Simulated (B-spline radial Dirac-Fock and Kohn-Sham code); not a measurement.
**K-shell conversion coefficients of Mt against transition energy**

Calculated with an atomic code on a B-spline grid, using a Dirac-Hartree-Slater potential of the neutral atom with a Latter tail (no hole, which puts coefficients of high multipoles low close above an edge), finite nucleus with surface currents. Subshells within 1 keV of threshold and pair formation are left out.

```tsv
energy (keV)	E1	E2	E5	M1	M2	M5
200	0.0931	0.0978	0.0214	11.4	24.1	4.33
293	0.0451	0.101	0.522	3.90	7.68	17.4
438	0.0219	0.0661	0.555	1.27	2.35	8.27
494	0.0179	0.0564	0.481	0.911	1.67	5.96
500	0.0175	0.0555	0.473	0.881	1.61	5.76
620	0.0122	0.0410	0.335	0.486	0.881	3.07
683	0.0105	0.0356	0.280	0.372	0.675	2.29
1000	0.00570	0.0198	0.131	0.130	0.243	0.724
1280	0.00387	0.0132	0.0785	0.0650	0.129	0.353
1540	0.00289	0.00971	0.0535	0.0385	0.0805	0.210
2000	0.00192	0.00618	0.0313	0.0181	0.0418	0.104
```

Q: How fast do they fall between 1280 and 2000 keV?

A: As powers of the energy: E1 E^-1.57, E2 E^-1.71, E5 E^-2.06, M1 E^-2.86, M2 E^-2.52, M5 E^-2.73.
